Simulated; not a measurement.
Task: Coulomb parameter of the 5f shell of the californium ion Cf3+ in the model configuration [Rn] 5f7 7p2, as a second difference U = [E(n + 0.25) + E(n - 0.25) - 2 E(n)] / (0.25)^2 with all orbitals relaxed. "Bare": the charge of the atom changes with n. "Screened": the 7p shell takes up the change at fixed total charge, which measures U(5f,5f) + U(7p,7p) - 2 U(5f,7p). Calculated with a radial shooting solver on a logarithmic mesh with Libxc functionals: scalar-relativistic Kohn-Sham, r2SCAN, spin-unpolarised, spherical densities, finite nucleus; meta-GGA in the generalised Kohn-Sham scheme; Fermi nuclear charge, rms radius 5.84 fm (estimated from 0.836 A^(1/3) + 0.57 fm). Estimate both.

Result: U(bare) = 16.375 eV, U(screened by 7p) = 6.537 eV, against the Slater integral F0(5f,5f) = 23.507 eV with frozen orbitals.

Timing: 5 timed runs behind this needed 0.12 to 0.13 s of wall time each (median 0.12 s), on one thread (processor not recorded).
